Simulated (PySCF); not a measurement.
Si(GeH3)(OH)(OMe)2, C2H10GeO3Si, SMILES CO[Si](O)([GeH3])OC, singlet (GFN2-xTB optimised geometry):

```
17

C     -1.633    -1.785    -1.756
O     -0.320    -1.626    -1.307
Si     0.122    -0.782     0.000
O      1.743    -0.782     0.000
Ge    -0.445     1.462     0.000
O     -0.553    -1.552     1.268
C     -0.506    -1.116     2.595
H     -1.598    -2.311    -2.711
H     -2.113    -0.811    -1.897
H     -2.215    -2.366    -1.039
H      2.215    -1.551    -0.309
H      0.503     2.366     0.722
H     -1.769     1.775     0.644
H     -0.582     2.093    -1.351
H      0.472    -1.332     3.031
H     -0.685    -0.036     2.657
H     -1.279    -1.643     3.153
```

Calculation: PBE0/def2-SVP in PySCF.

### Question
What are the frontier orbital energies and the dipole moment?

### Answer
HOMO-2 -8.44 eV, HOMO-1 -8.35 eV, HOMO -7.82 eV, LUMO 0.50 eV, LUMO+1 0.92 eV; dipole moment 1.38 D.

On the same geometry PBE/def2-SVP run with PySCF gives HOMO-2 -6.76 eV, HOMO-1 -6.67 eV, HOMO -6.40 eV, LUMO -0.30 eV, LUMO+1 0.11 eV; dipole moment 1.41 D.

Meta-Löwdin charges at PBE0/def2-SVP: C1 -0.07, O2 -0.60, Si3 1.25, O4 -0.71, Ge5 0.02, O6 -0.61, C7 -0.07, H8 0.11, H9 0.09, H10 0.10, H11 0.34, H12 -0.04, H13 -0.06, H14 -0.04, H15 0.10, H16 0.09, H17 0.11.
